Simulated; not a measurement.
Input (B2PLYP/def2-TZVPD):

Input:
```yaml
crystal:
  periodic: [false, false, false]
  atoms:
    - {symbol: C, position_ang: [-0.39279785, 0.73414642, 0.86074703]}
    - {symbol: F, position_ang: [-0.84589899, 1.81629201, 0.23090234]}
    - {symbol: Br, position_ang: [0.27968122, -0.62004059, -0.25708204]}
    - {symbol: H, position_ang: [0.18103539, 0.94991419, 1.75526835]}
basis:
  gaussian:
    orbitals: def2-TZVPD
hamiltonian:
  xc: {name: B2PLYP}
magnetization: {spin_polarized: true, initial_magnetization: 1}
correlation: {electrons: outside_noble_gas}
```

Output:

```
Functional definition: B2PLYP
integrals: 0.17 GiB planned
936 factors; integrals over basis functions are off by at most 8.7e-4 eV
mean field: 0.91 GiB planned
mean field evaluation 1: about -73796.4783 eV, gradient 1.5e1 eV
mean field evaluation 2: about -73796.5279 eV, gradient 1.5e1 eV
mean field evaluation 4: about -73797.4369 eV, gradient 2.1e0 eV
mean field evaluation 8: about -73797.4763 eV, gradient 4.7e-1 eV
mean field evaluation 16: about -73797.4787 eV, gradient 9.9e-4 eV
mean field -73797.47873036 eV, -2712.0073216131 hartree, gradient 4.1e-6 eV, S^2 0.757099; 0 other end points of the search recorded, 0 dependent functions left out
16 core orbitals not correlated
reference -73797.47887425 eV, -2712.0073269010 hartree; 10, 9 occupied and 117, 118 virtual orbitals, 936 factors
second order -18.08597973 eV of doubles, -0.00000000 eV of singles
Total energy: -73802.36208878 eV, -2712.1867817249 hartree
```

It need not be the lowest isomer of its formula.
